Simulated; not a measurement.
Polarisability of neutral francium, [Rn] 7s1, at imaginary frequency. Calculated with a radial shooting solver on a logarithmic mesh with Libxc functionals: non-relativistic Kohn-Sham, exchange-only LDA, spin-polarised, spherical densities, point nucleus; open shells are filled with parallel spins first (spin-orbit coupling, left out, can overturn this in heavy ions); relativity is left out, which matters for an element this heavy. Response by self-consistent Sternheimer equations with the Hartree and adiabatic exchange-only LDA kernel.

| w (hartree) | alpha1(iw) (bohr^3) | alpha2(iw) (bohr^5) |
|---|---|---|
| 0.00266 | 567.0 | 25650 |
| 0.0143 | 515.9 | 23590 |
| 0.0360 | 346.4 | 16600 |
| 0.0697 | 175.6 | 9042 |
| 0.118 | 87.09 | 4518 |
| 0.186 | 48.87 | 2253 |
| 0.280 | 31.07 | 1154 |
| 0.413 | 20.98 | 609.3 |
| 0.605 | 13.98 | 326.5 |
| 0.892 | 8.773 | 171.7 |
| 1.35 | 5.101 | 85.00 |
| 2.12 | 2.735 | 37.88 |
| 3.59 | 1.297 | 14.36 |
| 6.94 | 0.4749 | 4.162 |
| 17.5 | 0.1093 | 0.6980 |

Static values: alpha1 = 569.1 bohr^3 (84.32 angstrom^3; uncoupled 726.3), alpha2 = 25740 bohr^5, alpha3 = 1048000 bohr^7. C6 = 11470, C8 = 2678000, triple-dipole C9 = 4697000 atomic units. One-pole (London) frequency 4 C6 / (3 alpha1^2) = 0.047 hartree, against 0.067 for minus the highest occupied eigenvalue. The dipole shielding factor is 0.999, as the force sum rule N/Z = 1.000 demands. Recommended static value: 317.8 bohr^3 (Schwerdtfeger and Nagle, 2023 table).

The calculation behind this needed 1.8 s of wall time on one thread (processor not recorded).
